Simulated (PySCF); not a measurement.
**Bond curve of FrBr**

Set-up: basis Fr cc-pVTZ-X2C, Br cc-pVTZ-DK; spin-free X2C with a Gaussian nucleus; PySCF 2.14. Energies in eV from Fr + Br in their ground configurations at the same level. State: ¹Σ⁺ (singlet), closed shell.

All columns are PBE0. A positive dipole means Fr(−)Br(+).

| R (Å) | E (eV) | μ (D) | Mulliken charge on Fr (basis-dependent) | HOMO (eV) | LUMO (eV) | Mayer bond order | ⟨S²⟩ |
| --- | --- | --- | --- | --- | --- | --- | --- |
| 2.704 | -3.281 | -7.71 | 0.56 | -5.91 | -1.02 | 0.82 | 0.00 |
| 2.830 | -3.629 | -8.59 | 0.60 | -5.96 | -1.10 | 0.74 | 0.00 |
| 2.955 | -3.813 | -9.41 | 0.64 | -5.95 | -1.19 | 0.69 | 0.00 |
| 3.050 | -3.875 | -10.01 | 0.66 | -5.87 | -1.26 | 0.66 | 0.00 |
| 3.144 | -3.890 | -10.60 | 0.67 | -5.73 | -1.32 | 0.63 | 0.00 |
| 3.238 | -3.871 | -11.17 | 0.68 | -5.61 | -1.39 | 0.61 | 0.00 |
| 3.364 | -3.808 | -11.91 | 0.70 | -5.45 | -1.47 | 0.58 | 0.00 |
| 3.521 | -3.691 | -12.81 | 0.71 | -5.28 | -1.58 | 0.56 | 0.00 |
| 3.710 | -3.521 | -13.87 | 0.72 | -5.08 | -1.71 | 0.54 | 0.00 |
| 3.961 | -3.277 | -15.26 | 0.74 | -4.84 | -1.87 | 0.51 | 0.00 |

A fit through these points gives, at Re = 3.134 Å, μ = -10.54 D and dμ/dR = -6.12 D/Å; the reduced mass is 58.29 u.

Task: How strong is the fundamental in the double-harmonic approximation, I = 42.26·(dμ/dR)²/μred km/mol?

Result: I = 42.26·(-6.12)²/58.29 = 27.2 km/mol at PBE0.

These are scalar-relativistic numbers at best; spin–orbit coupling would shift them, the dissociation energy most.
